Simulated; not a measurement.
Cf3+, 95 electrons, occupied as [Rn] 5f8 7s1 (not the ground configuration). Calculated with a radial shooting solver on a logarithmic mesh with Libxc functionals: Dirac Kohn-Sham, LDA (Slater exchange, Perdew-Wang correlation), spin-unpolarised, spherical densities, point nucleus; open shells fill j = l - 1/2 first.

X-ray form factor f0, the Fourier transform of the density (f0(0) = 95):

sin(theta)/lambda (1/angstrom)  f0 (electrons)
0.05                                    94.007
0.1                                     91.281
0.15                                    87.403
0.2                                     82.964
0.25                                    78.384
0.3                                     73.917
0.4                                     65.831
0.5                                     59.101
0.6                                     53.553
0.8                                     44.893
1                                       38.368
1.25                                    32.089
1.5                                     27.068
2                                       19.687

The calculation behind this took 0.19 s (wall time) on one thread (processor not recorded).
